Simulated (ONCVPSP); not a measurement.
holmium (Ho): ONCV pseudisation with LDA (Perdew-Zunger), non-relativistic reference atom.

ONCVPSP 4.0.1 was run on this input:

```
# ATOM AND REFERENCE CONFIGURATION
# atsym  z   nc   nv     iexc    psfile
  Ho 67.00    9    5        3      upf
#
#   n    l    f
    1    0    2.00
    2    0    2.00
    2    1    6.00
    3    0    2.00
    3    1    6.00
    3    2   10.00
    4    0    2.00
    4    1    6.00
    4    2   10.00
    4    3   11.00
    5    0    2.00
    5    1    6.00
    6    0    1.50
    6    1    0.50
#
# PSEUDOPOTENTIAL AND OPTIMIZATION
# lmax
    3
#
#   l,   rc,      ep,       ncon, nbas, qcut
    0    2.30    0.00    5    9    4.90
    1    2.05    0.00    4    9    8.00
    2    2.30    0.18    4    8    4.10
    3    0.80    0.00    3    8   22.60
#
# LOCAL POTENTIAL
# lloc, lpopt,  rc(5),   dvloc0
    4    5    0.75    2.00
#
# VANDERBILT-KLEINMAN-BYLANDER PROJECTORs
# l, nproj, debl
    0    2    1.00
    1    2    3.90
    2    2    0.30
    3    1    2.40
#
# MODEL CORE CHARGE
# icmod, fcfact, rcfact
    0    0.00    0.00
#
# LOG DERIVATIVE ANALYSIS
# epsh1, epsh2, depsh
   -3.00    5.00    0.02
#
# OUTPUT GRID
# rlmax, drl
    6.00    0.01
#
# TEST CONFIGURATIONS
# ncnf
    4
# nvcnf
#   n    l    f
    5
    4    3   11.00
    5    0    2.00
    5    1    6.00
    6    0    2.00
    6    1    0.00
#
    5
    4    3   11.00
    5    0    2.00
    5    1    6.00
    6    0    1.00
    6    1    0.00
#
    5
    4    3   11.00
    5    0    2.00
    5    1    6.00
    6    0    0.00
    6    1    0.00
#
    5
    4    3   11.00
    5    0    2.00
    5    1    6.00
    6    0    0.00
    6    1    1.00
#
```

Command:

```bash
oncvpspnr.x < Ho.dat > Ho.out
```

Resulting log (shortened: citation, most of the input echo, consistency checks and plot data are left out):

```
ONCVPSP  (Optimized Norm-Conservinng Vanderbilt PSeudopotential)
scalar-relativistic version 4.0.1

#   n    l    f        energy (Ha)
    1    0    2.00    -1.9020739E+03
    2    0    2.00    -3.0576273E+02
    2    1    6.00    -2.9172473E+02
    3    0    2.00    -6.7808638E+01
    3    1    6.00    -6.1459529E+01
    3    2   10.00    -4.9589285E+01
    4    0    2.00    -1.3008532E+01
    4    1    6.00    -1.0478350E+01
    4    2   10.00    -5.9292369E+00
    4    3   11.00    -2.9564567E-01
    5    0    2.00    -1.6051069E+00
    5    1    6.00    -9.4224133E-01
    6    0    1.50    -1.4664769E-01
    6    1    0.50    -6.0777870E-02

Reference configufation results
  iterations    38
  all-electron total energy (Ha)   -1.20616976D+04

Begin loop to  construct optimized pseudo wave functions
and semi-local pseudopoentials for all angular momenta

Calculating optimized projector #   1

 for l=   0

    Fraction of norm inside rc  0.958433
    Optimizing pswf for qcut=   4.89 a_B^-1,  ecut=  11.96 Ha
    Residual kinetic energy error=  9.80D-05 Ha

    Energy error per electron        Cutoff
         Ha          eV             Ha
         0.01000     0.27211        6.75
         0.00100     0.02721        9.55
         0.00010     0.00272       12.21
         0.00001     0.00027       40.16

Calculating optimized projector #   2

 for l=   0

    Fraction of norm inside rc  0.062752
    Optimizing pswf for qcut=   4.89 a_B^-1,  ecut=  11.96 Ha
    Residual kinetic energy error=  4.53D-05 Ha

    Energy error per electron        Cutoff
         Ha          eV             Ha
         0.01000     0.27211        2.67
         0.00100     0.02721        8.43
         0.00010     0.00272       11.19
         0.00001     0.00027       20.31

Calculating optimized projector #   1

 for l=   1

    Fraction of norm inside rc  0.821748
    Optimizing pswf for qcut=   8.01 a_B^-1,  ecut=  32.05 Ha
    Residual kinetic energy error=  6.03D-09 Ha

    Energy error per electron        Cutoff
         Ha          eV             Ha
         0.01000     0.27211       10.51
         0.00100     0.02721       16.91
         0.00010     0.00272       21.28
         0.00001     0.00027       24.51

Calculating optimized projector #   2

 for l=   1

    Fraction of norm inside rc  0.025420
    Optimizing pswf for qcut=   8.01 a_B^-1,  ecut=  32.05 Ha
    Residual kinetic energy error=  1.01D-09 Ha

    Energy error per electron        Cutoff
         Ha          eV             Ha
         0.01000     0.27211        3.40
         0.00100     0.02721       10.17
         0.00010     0.00272       17.13
         0.00001     0.00027       21.68

WARNING wellstate: moderately localized bound state found for n= 5 l=  2
WARNING scattering state with energy  0.05000000
WARNING will be used for the first projector

   Wellstate for l =  2  n =  6
     eigenvalue =   0.0500
     asymptotic potential =   0.5500
     half-point radius = 20.7740

   Wellstate for l =  2  n =  6
     eigenvalue =   0.3500
     asymptotic potential =   0.8500
     half-point radius =  6.2745

Calculating optimized projector #   1

 for l=   2

    Fraction of norm inside rc  0.071821
    Optimizing pswf for qcut=   4.09 a_B^-1,  ecut=   8.37 Ha
    Residual kinetic energy error=  1.75D-04 Ha

    Energy error per electron        Cutoff
         Ha          eV             Ha
         0.01000     0.27211        4.22
         0.00100     0.02721        6.69
         0.00010     0.00272        9.50
         0.00001     0.00027       37.28

Calculating optimized projector #   2

 for l=   2

    Fraction of norm inside rc  0.195160
    Optimizing pswf for qcut=   4.09 a_B^-1,  ecut=   8.37 Ha
    Residual kinetic energy error=  7.87D-04 Ha

    Energy error per electron        Cutoff
         Ha          eV             Ha
         0.01000     0.27211        5.97
         0.00100     0.02721        8.16
         0.00010     0.00272       14.23
         0.00001     0.00027       50.31

Calculating optimized projector #   1

 for l=   3

    Fraction of norm inside rc  0.612281
    Optimizing pswf for qcut=  22.61 a_B^-1,  ecut= 255.72 Ha
    Residual kinetic energy error=  5.69D-06 Ha

    Energy error per electron        Cutoff
         Ha          eV             Ha
         0.01000     0.27211      172.66
         0.00100     0.02721      198.70
         0.00010     0.00272      220.01
         0.00001     0.00027      240.55

Construct Vanderbilt / Kleinmman-Bylander projectors

B matrix Hermiticity error, ll=   0
   1   2    8.7467E-10

  Orthonormal projector coefficients  2.0969E+01  1.1271E+00

B matrix Hermiticity error, ll=   1
   1   2    1.9425E-09

  Orthonormal projector coefficients  1.4912E+01  9.0980E-01

B matrix Hermiticity error, ll=   2
   1   2    2.2644E-09

  Orthonormal projector coefficients  1.6562E+02  5.4929E+00

Pseudoatom total energy -169.257351

Diagnostic tests using Vanderbilt-Kleinman-Bylander pseudopotentials
  1 or more projectors used as specified by nproj input data

   l    rcore       rmatch      e in        delta e   norm test  slope test

   0   2.3037135   2.3736592  -1.6051069   0.0000000   1.0000000   1.0000000
   0   2.3037135   2.3736592  -0.1466477   0.0000000   1.0000000   1.0000000

   1   2.0562070   2.1186379  -0.9422413   0.0000001   1.0000000   1.0000001
   1   2.0562070   2.1186379  -0.0607779   0.0000000   1.0000000   1.0000000

   2   2.3037135   2.3736592   0.0500000  -0.0000000   1.0000000   1.0000000
   2   2.3037135   2.3736592   0.3500000   0.0000000   1.0000000   1.0000000

   3   0.8038664   0.8282735  -0.2956457  -0.0000285   0.9999966   0.9999724

 Testing for bound ghosts
   n   l    E NL Schr. Eq   E Basis Diag.   E Cutoff

       0                      -15.564921     66.14  WARNING - GHOST(-)
   1   0       -1.605107       -1.605099     66.14
   2   0       -0.146648       -0.120217     66.14

       1                       -4.190731     93.63  WARNING - GHOST(-)
   2   1       -0.942241       -0.942217     93.63
   3   1       -0.060778        0.053122     93.63

   3   2       -0.088893       -0.080437     64.94

   4   3       -0.295674       -0.267461    457.63

 Testing for highly-localized positive-energy ghosts
       l    <radius>/rc     E Basis Diag.   E Cutoff

       2        0.459682      189.896162     64.94  WARNING - GHOST(+)

Test configuration 0

   n   l     f        eae           eps        diff
   1   0  2.0000-1902.07385599
   2   0  2.0000 -305.76273026
   2   1  6.0000 -291.72473356
   3   0  2.0000  -67.80863842
   3   1  6.0000  -61.45952891
   3   2 10.0000  -49.58928512
   4   0  2.0000  -13.00853242
   4   1  6.0000  -10.47835018
   4   2 10.0000   -5.92923687
   4   3 11.0000   -0.29564567   -0.29567422   -2.85D-05
   5   0  2.0000   -1.60510690   -1.60510690    0.00D+00
   5   1  6.0000   -0.94224133   -0.94224125    7.49D-08
   6   0  1.5000   -0.14664769   -0.14664769    0.00D+00
   6   1  0.5000   -0.06077787   -0.06077787    0.00D+00

    Total energies and differences
      AE_ref= -1.20616976D+04  AE_tst= -1.20616976D+04  dif=  0.00D+00
      PS_ref= -1.69257351D+02  PS_tst= -1.69257351D+02  dif=  1.14D-13
      PSP excitation error= -1.14D-13

Test configuration 1

   n   l     f        eae           eps        diff
   1   0  2.0000-1902.05042861
   2   0  2.0000 -305.73941117
   2   1  6.0000 -291.70140847
   3   0  2.0000  -67.78545507
   3   1  6.0000  -61.43634132
   3   2 10.0000  -49.56607752
   4   0  2.0000  -12.98521855
   4   1  6.0000  -10.45502710
   4   2 10.0000   -5.90589227
   4   3 11.0000   -0.27229108   -0.27204158    2.49D-04
   5   0  2.0000   -1.58154177   -1.58157186   -3.01D-05
   5   1  6.0000   -0.91901773   -0.91905843   -4.07D-05
   6   0  2.0000   -0.13405884   -0.13406106   -2.22D-06

    Total energies and differences
      AE_ref= -1.20616976D+04  AE_tst= -1.20617400D+04  dif= -4.24D-02
      PS_ref= -1.69257351D+02  PS_tst= -1.69299710D+02  dif= -4.24D-02
      PSP excitation error= -9.84D-06

Test configuration 2

   n   l     f        eae           eps        diff
   1   0  2.0000-1902.28367987
   2   0  2.0000 -305.97197490
   2   1  6.0000 -291.93407691
   3   0  2.0000  -68.01729891
   3   1  6.0000  -61.66821810
   3   2 10.0000  -49.79803971
   4   0  2.0000  -13.21746986
   4   1  6.0000  -10.68731628
   4   2 10.0000   -6.13825894
   4   3 11.0000   -0.50462621   -0.50472019   -9.40D-05
   5   0  2.0000   -1.81431354   -1.81429472    1.88D-05
   5   1  6.0000   -1.15064741   -1.15067386   -2.65D-05
   6   0  1.0000   -0.31481060   -0.31480636    4.24D-06

    Total energies and differences
      AE_ref= -1.20616976D+04  AE_tst= -1.20615174D+04  dif=  1.80D-01
      PS_ref= -1.69257351D+02  PS_tst= -1.69077148D+02  dif=  1.80D-01
      PSP excitation error=  3.13D-05

Test configuration 3

   n   l     f        eae           eps        diff
   1   0  2.0000-1902.55661805
   2   0  2.0000 -306.24363847
   2   1  6.0000 -292.20592927
   3   0  2.0000  -68.28764163
   3   1  6.0000  -61.93862090
   3   2 10.0000  -50.06859975
   4   0  2.0000  -13.48853508
   4   1  6.0000  -10.95844869
   4   2 10.0000   -6.40952860
   4   3 11.0000   -0.77578361   -0.77658463   -8.01D-04
   5   0  2.0000   -2.08609516   -2.08599215    1.03D-04
   5   1  6.0000   -1.42004819   -1.42004111    7.08D-06

    Total energies and differences
      AE_ref= -1.20616976D+04  AE_tst= -1.20611078D+04  dif=  5.90D-01
      PS_ref= -1.69257351D+02  PS_tst= -1.68667624D+02  dif=  5.90D-01
      PSP excitation error=  5.82D-05

Test configuration 4

   n   l     f        eae           eps        diff
   1   0  2.0000-1902.32576528
   2   0  2.0000 -306.01386736
   2   1  6.0000 -291.97596204
   3   0  2.0000  -68.05892275
   3   1  6.0000  -61.70984757
   3   2 10.0000  -49.83971394
   4   0  2.0000  -13.25941226
   4   1  6.0000  -10.72927821
   4   2 10.0000   -6.18026857
   4   3 11.0000   -0.54663553   -0.54760415   -9.69D-04
   5   0  2.0000   -1.85672796   -1.85663784    9.01D-05
   5   1  6.0000   -1.19212340   -1.19202086    1.03D-04
   6   1  1.0000   -0.22723826   -0.22723132    6.94D-06

    Total energies and differences
      AE_ref= -1.20616976D+04  AE_tst= -1.20614087D+04  dif=  2.89D-01
      PS_ref= -1.69257351D+02  PS_tst= -1.68968472D+02  dif=  2.89D-01
      PSP excitation error=  4.06D-05
```

oncvpspnr.x prints “scalar-relativistic version” in its banner although the run is non-relativistic.

Note: ghosts flagged at negative energy: s at -423.5 eV, p at -114.0 eV; GHOST(+) flags only above 600 eV. A true bound ghost makes a file unfit for plane-wave use.

The run took about 4.6 s on one core of a shared server CPU.
